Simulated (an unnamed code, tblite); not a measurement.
Cost and result up the ladder for dibenziodolium mesylate, `CS(=O)(=O)[O-].c1ccc2c(c1)[I+]c1ccccc1-2` (29 atoms). Total charge 0; singlet. Geometry: PBE-D4/def2-SVP.

The unnamed code on 2 threads of AMD EPYC 7R13 on a shared host and a share (18 GiB) of an NVIDIA H100 80GB HBM3; xTB runs through tblite. Times are rough, summed over both states, and most runs start from the orbitals of an earlier one. PBE0-D4/def2-TZVP serves as the yardstick here, not as an exact answer. The other state is a triplet.

In the def2 sets I takes a core potential; there is no spin–orbit coupling. The xTB rows come from tblite. Single mean-field runs in def2-TZVP are fitted with def2-universal-jkfit. HOMO above LUMO, or a gap near zero within one spin, warns that the state may not be the lowest or that an electron is smeared out.

xTB has no spin-polarisation term.

| level | functions | wall time |
| --- | --- | --- |
| GFN2-xTB | 93 | – |
| GFN1-xTB | 104 | – |
| PBE-D4/def2-TZVP (with forces) | 649 | 23 s |
| PBE0-D4/def2-TZVP | 649 | 25 s |

(1) Estimate what each level gives for the vertical triplet (eV).

## Answers

(1) 
```json
{"level": "GFN2-xTB", "vertical triplet (eV)": "3.36", "difference from PBE0-D4/def2-TZVP (eV)": "-0.02", "remarks": "–"}
{"level": "GFN1-xTB", "vertical triplet (eV)": "3.33", "difference from PBE0-D4/def2-TZVP (eV)": "-0.05", "remarks": "–"}
{"level": "PBE-D4/def2-TZVP (with forces)", "vertical triplet (eV)": "3.23", "difference from PBE0-D4/def2-TZVP (eV)": "-0.15", "remarks": "gap within one spin near zero (triplet)"}
{"level": "PBE0-D4/def2-TZVP", "vertical triplet (eV)": "3.38", "difference from PBE0-D4/def2-TZVP (eV)": "0.00", "remarks": "–"}
```
